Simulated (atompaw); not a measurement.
**Before and after: PAW (atompaw) potential for Ra (Z = 88)**

atompaw 4.2.0.5 input, output lines left out:

```
Ra 88
LDA-PW scalarrelativistic loggrid 2001 logderivrange -5 5 251
7 7 6 4 0 0
7 1 0
6 2 0
0 0 0
c
c
c
c
c
v
v
c
c
c
c
v
v
c
c
c
v
c
2
3.00 2.80 2.15 1.65
n
n
y
1
n
bloechl sinc
3 0 troulliermartins
```

Change: wave 6d channel at 1 Ry becomes 6d channel at 2.08 Ry.

Cutoffs: the cutoffs (Ry, on a coarse ladder) from which the occupation-weighted sum of valence levels, in a spherical-Bessel basis at the reference potential, stays within 10 and 1 mRy of its value at 400 Ry; they do not see the model core or the augmentation charge, which bear on the density cutoff.

Q: What does the change do?

A: The potential gets neither clearly harder nor softer (70 Ry and 90 Ry → 70 Ry and 90 Ry); the bound ghosts move from d, p, s to p, s.

| quantity | base | changed |
| --- | --- | --- |
| cutoff, loose | 70 Ry | 70 Ry |
| cutoff, tight | 90 Ry | 90 Ry |
| bound ghosts | s, p, d | s, p |
| s: phases at 3.02 bohr within 0.05 rad from the reference energy up to (Ry; the scan ends near 5) | 0.3 | 0.3 |
| p: phases at 3.02 bohr within 0.05 rad from the reference energy up to (Ry; the scan ends near 5) | 1.2 | 1.2 |
| d: phases at 3.02 bohr within 0.05 rad from the reference energy up to (Ry; the scan ends near 5) | 3.3 | 3.4 |
| lowest overlap eigenvalue by channel | s 0.00, p 0.04, d 0.01 | s 0.00, p 0.04, d 0.25 |

 A true bound ghost makes a file unfit for plane-wave use even where its test errors are small: the radial tests pick states by their node count and pass the ghost by. The cutoffs see the waves, projectors and local potential, not the compensation charge or the core.

Time and hardware: of two timed runs behind this, the shorter took 9.7 s of wall time and the longer 9.9 s, on one thread (processor not recorded).
